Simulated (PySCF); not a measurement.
## SiAt⁺ at PW91

Level: PW91. basis Si def2-SVPD, At def2-SVPD with ECP60; scalar-relativistic core potentials; PySCF 2.14.

| Quantity | Value |
| --- | --- |
| state | ¹Σ⁺ (singlet), closed shell |
| bond length | 2.447 Å |
| harmonic wavenumber | 393 cm⁻¹ |
| force constant | 2.25 mdyn/Å |
| rotational constant Be | 0.1140 cm⁻¹ |
| anharmonicity ωexe | 1.05 cm⁻¹ |
| vibration–rotation constant αe | 0.000425 cm⁻¹ |
| HOMO–LUMO gap | 3.17 eV |
| bond order (Mayer) | 2.09 |
| dipole moment (positive dipole points towards At; it is taken about the centre of mass and depends on that origin) | -4.87 D |

Spin–orbit coupling is left out, which matters for elements this heavy, above all for dissociation energies.
